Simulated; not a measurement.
Reactions of CH3F3GeO, SMILES `C[O][Ge]([F])([F])[F]`.

Computed with an electronic-structure code on PBE0-D4/def2-TZVP structures; ΔE is electronic, products minus reactants. CCSD(T)/CBS is the MP2 limit (def2-TZVPP, def2-QZVPP) plus CCSD(T) − MP2 in def2-TZVPP, frozen cores. This one scheme is used for every species. Functionals use def2-TZVPP. Elements past krypton have def2 core potentials. For Br, Ge, In, Se, V outer-core shells are correlated without core-valence functions, which leaves a few kJ/mol of doubt a bond. Scalar relativity is left out up to krypton. One conformer a species, not always the lowest. Close contacts that the SMILES don't draw, and that count in the energies: Ge···O 2.15 Å in `CC(=O)[O][Ge]([F])([F])[F]`.

```json
{"reaction": "`C[O][Ge]([F])([F])[F]` + `CC1N[SiH2]1` → `C[C@H]1N[Si@H]1C` + `[OH][Ge]([F])([F])[F]`", "B2PLYP (kcal/mol)": "-24.1", "ωB97M-V (kcal/mol)": "-25.2", "PBE0-D4 (kcal/mol)": "-25.4", "MP2/CBS(def2) (kcal/mol)": "-27.0", "CCSD(T)/CBS(def2) (kcal/mol)": "-25.2"}
{"reaction": "`C[O][Ge]([F])([F])[F]` + `[F][Al]([F])[SeH]` → `C[O][Ge]([F])([F])[SeH]` + `[F][Al]([F])[F]`", "B2PLYP (kcal/mol)": "-14.4", "ωB97M-V (kcal/mol)": "-13.9", "PBE0-D4 (kcal/mol)": "-13.6", "MP2/CBS(def2) (kcal/mol)": "-15.9", "CCSD(T)/CBS(def2) (kcal/mol)": "-14.9"}
{"reaction": "`C[O][Ge]([F])([F])[F]` + `P[SeH]` → `C[Se]P` + `[OH][Ge]([F])([F])[F]`", "B2PLYP (kcal/mol)": "-12.4", "ωB97M-V (kcal/mol)": "-12.3", "PBE0-D4 (kcal/mol)": "-12.9", "MP2/CBS(def2) (kcal/mol)": "-15.3", "CCSD(T)/CBS(def2) (kcal/mol)": "-13.2"}
{"reaction": "`C[O][Ge]([F])([F])[F]` + acetic acid → `CC(=O)[O][Ge]([F])([F])[F]` + CH₃OH", "B2PLYP (kcal/mol)": "3.3", "ωB97M-V (kcal/mol)": "1.5", "PBE0-D4 (kcal/mol)": "1.6", "MP2/CBS(def2) (kcal/mol)": "2.5", "CCSD(T)/CBS(def2) (kcal/mol)": "2.2"}
{"reaction": "`C[O][Ge]([F])([F])[F]` + H₂Se → `[F][Ge]([F])([F])[SeH]` + CH₃OH", "B2PLYP (kcal/mol)": "-4.4", "ωB97M-V (kcal/mol)": "-5.1", "PBE0-D4 (kcal/mol)": "-7.0", "MP2/CBS(def2) (kcal/mol)": "-5.3", "CCSD(T)/CBS(def2) (kcal/mol)": "-4.6"}
{"reaction": "`C[O][Ge]([F])([F])[F]` + H₂S → `[F][Ge]([F])([F])[SH]` + CH₃OH", "B2PLYP (kcal/mol)": "-1.7", "ωB97M-V (kcal/mol)": "-2.6", "PBE0-D4 (kcal/mol)": "-4.3", "MP2/CBS(def2) (kcal/mol)": "-2.3", "CCSD(T)/CBS(def2) (kcal/mol)": "-1.9"}
{"reaction": "`C[O][Ge]([F])([F])[F]` + `C[O][V]([CH3])(=[NH])[OH]` → `C[O][Ge]([F])([F])[O]C` + `[CH3][V](=[NH])([OH])[F]`", "B2PLYP (kcal/mol)": "2.2", "ωB97M-V (kcal/mol)": "0.1", "PBE0-D4 (kcal/mol)": "0.8", "MP2/CBS(def2) (kcal/mol)": "3.1", "CCSD(T)/CBS(def2) (kcal/mol)": "1.8"}
{"reaction": "`C[O][Ge]([F])([F])[F]` + `[OH][In]([F])[Br]` → `[F][Ge]([F])([F])[F]` + `C[O][In]([OH])[Br]`", "B2PLYP (kcal/mol)": "4.4", "ωB97M-V (kcal/mol)": "4.9", "PBE0-D4 (kcal/mol)": "4.8", "MP2/CBS(def2) (kcal/mol)": "3.8", "CCSD(T)/CBS(def2) (kcal/mol)": "4.4"}
{"reaction": "`C[O][Ge]([F])([F])[F]` + H₂ → `[F][GeH]([F])[F]` + CH₃OH", "B2PLYP (kcal/mol)": "2.9", "ωB97M-V (kcal/mol)": "2.9", "PBE0-D4 (kcal/mol)": "1.7", "MP2/CBS(def2) (kcal/mol)": "4.8", "CCSD(T)/CBS(def2) (kcal/mol)": "3.7"}
{"reaction": "`C[O][Ge]([F])([F])[F]` + `C=C[SiH](O)[SiH2]O` → `C[O][GeH]([F])[F]` + `C=C[Si@@H](O)[Si@@H](O)F`", "B2PLYP (kcal/mol)": "-24.9", "ωB97M-V (kcal/mol)": "-25.1", "PBE0-D4 (kcal/mol)": "-24.4", "MP2/CBS(def2) (kcal/mol)": "-25.8", "CCSD(T)/CBS(def2) (kcal/mol)": "-25.2"}
```

Largest T1 diagnostic: 0.031, for `[CH3][V](=[NH])([OH])[F]`, so its coupled-cluster energy is less sure.

Wall times of runs on species here (2 to 14 atoms): PBE0-D4/def2-TZVPP single point (27 runs), 0.05 to 25 s each on 2 to 4 threads, plus one NVIDIA H100 GPU for 6 of the runs; B97M-V/def2-TZVPP single point (22 runs), 0.15 to 41 s each on 2 to 4 threads, plus one NVIDIA H100 GPU for 3 of the runs; CCSD(T)/def2-QZVPP single point (6 runs), 0.15 to 87 s each on 2 to 4 threads, plus one NVIDIA H100 GPU for one of the runs; MP2/def2-QZVPP single point (21 runs), 4.2 s to 1.8 min each on 2 to 4 threads, plus one NVIDIA H100 GPU for 8 of the runs; PBE0-D4/def2-TZVP relaxation (27 runs), 0.15 s to 2.1 min each on 2 to 4 threads, plus one NVIDIA H100 GPU for 8 of the runs; PBE0-D4/def2-TZVP vibrational analysis (20 runs), 0.15 s to 5.4 min each on 2 to 4 threads, plus one NVIDIA H100 GPU for 3 of the runs. They ran on various AMD EPYC, Arm Neoverse and Intel Xeon processors (where recorded). Some hosts and some GPUs were shared with other jobs. The program was a development build.
